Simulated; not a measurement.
Total energies of IrH(CO)4 (C4HIrO4) from the program at PBE0-D4/def2-TZVP, gas phase (1 Eh = 27.2114 eV = 2625.5 kJ/mol). The reference geometry is relaxed at PBE-D4/def2-SVP.

| state | geometry | energy (Eh) |
| --- | --- | --- |
| charge 0 singlet | reference | -558.08065 |
| charge 1 doublet | reference | -557.73640 |
| charge 1 doublet | relaxed at PBE-D4/def2-SVP | -557.77947 |
| charge 0 triplet | relaxed at PBE-D4/def2-SVP | -557.98436 |
| free Ir atom (quartet) | – | -104.22852 |
| free H atom (doublet) | – | -0.50104 |
| free C atom (triplet) | – | -37.80537 |
| free O atom (triplet) | – | -75.01860 |

In the def2 sets Ir takes a core potential; there is no spin–orbit coupling.

Q: Work out the vertical ionisation energy to the doublet.

A: E(charge 1 doublet) − E(charge 0 singlet) = -557.73640 − (-558.08065) = 0.34425 Eh = 9.37 eV. For comparison, −ε of the highest occupied level is 7.66 eV at this level, 1.71 eV less.

Q: How much does the charge 1 doublet relax, and what is the adiabatic ionisation energy?

A: Relaxation: -557.73640 − (-557.77947) = 0.04307 Eh = 1.17 eV. Adiabatic ionisation energy: 0.30118 Eh = 8.20 eV, without zero-point energy. 

Q: Which of the charge 0 states is lowest, and how far above it are the others?

A: The singlet. triplet: -557.98436 − (-558.08065) = 0.09629 Eh = 252.8 kJ/mol.

Q: What is the binding energy per atom against free atoms?

A: Atoms: 1 × (-104.22852) + 1 × (-0.50104) + 4 × (-37.80537) + 4 × (-75.01860) = -556.02544 Eh. Binding: -556.02544 − (-558.08065) = 2.05521 Eh = 55.93 eV, or 5.59 eV for each of 10 atoms (no zero-point energy, no counterpoise term).

Cost: 4 timed runs behind this (PBE0-D4/def2-TZVP single point; inputs of 10 atoms) took 6.5 to 56 s of wall time each, on 4 threads of Intel Xeon Platinum 8259CL. Launch command: `dft run in.yaml --threads 4 --pin off --events-out ev --progress --plain --max-ram 8704MiB`. The hosts were shared, so the times are rough. The program was a development build.
